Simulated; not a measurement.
Calculated with an electronic-structure code (gas phase, PBE0-D4/def2-TZVP geometries, no zero-point term in ΔE). CCSD(T)/CBS is the MP2 limit (def2-TZVPP, def2-QZVPP) plus CCSD(T) − MP2 in def2-TZVPP, frozen cores. This one scheme is used for every species. Each species was taken in one conformer, which may not be the lowest.

Reaction (substitution at a C–N bond): `NC=O` + `N=C[SiH3]` → `O=C/N=C\[SiH3]` + NH₃

| species | SCS-MP2/def2-TZVPP energy (Eh) |
| --- | --- |
| `NC=O` | -169.60130 |
| `N=C[SiH3]` | -384.67468 |
| `O=C/N=C\[SiH3]` | -497.80679 |
| NH₃ | -56.45777 |

(1) Work out ΔE.

Largest T1 diagnostic among the species: 0.017.

## Answers

(1) ΔE = (-497.80679) + (-56.45777) − (-169.60130) − (-384.67468) = 0.01142 Eh = +30.0 kJ/mol. CCSD(T)/CBS gives +27.7 kJ/mol.

The D4 term adds −6.6 kJ/mol with B3LYP and −3.7 kJ/mol with PBE0; it sums over pairs of atoms, weighted by their polarisabilities, and B3LYP, whose exchange is more repulsive, gets the larger term. At CCSD(T), def2-SVP lies +7.7 kJ/mol from the extrapolated value and def2-TZVPP +0.3 kJ/mol. In def2-TZVPP, CCSD(T) changes the Hartree–Fock value by −15.0 kJ/mol (the triples alone add −3.3 kJ/mol) and MP2 changes it by −14.5 kJ/mol.

B3LYP here is the variant with VWN-RPA as its local correlation; programs differ in this.

Wall times of runs on species here (4 to 10 atoms): CCSD(T)/def2-SVP single point (4 runs), 0.25 to 2.4 s each; PBE0-D4/def2-TZVP vibrational analysis (4 runs), 7 to 70 s each. They ran on 2 to 4 threads of various AMD EPYC and Arm Neoverse processors (where recorded). Some hosts were shared, and the program was a development build.
